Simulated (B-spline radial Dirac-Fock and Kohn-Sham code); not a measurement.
# X-ray lines that fill the 3d3/2 vacancy in Th

System: the free thorium atom in the configuration [Rn] 5f2 6d2 (not the ground configuration).

Level of theory: independent-particle radiative and Coulomb Auger rates from relativistic LDA hole-state orbitals, with Dirac-Fock energies; a radial B-spline solver.

```
 line  multipole  energy (eV)  rate (s⁻¹)  share (%)
M4-N2         E1       2315.5    9.26e+12       3.94
M4-N3         E1       2519.3    8.48e+11      0.361
M4-N6         E1       3148.1    2.20e+14       93.6
M4-O2         E1       3256.8    2.08e+12      0.885
M4-O3         E1       3302.8    1.91e+11     0.0813
M4-P2         E1       3462.8    3.46e+11      0.147
M4-O6         E1       3490.4    2.16e+12      0.920
```

The listed lines hold 100.0 % of the radiative rate. The radiative width is 0.155 eV in the length form and 0.156 eV in the velocity form; the two differ because the transition energies are not eigenvalue differences of the potential that gave the orbitals.

Values without a named source are computed, but for edge energies of neutral atoms, which are taken from tables.
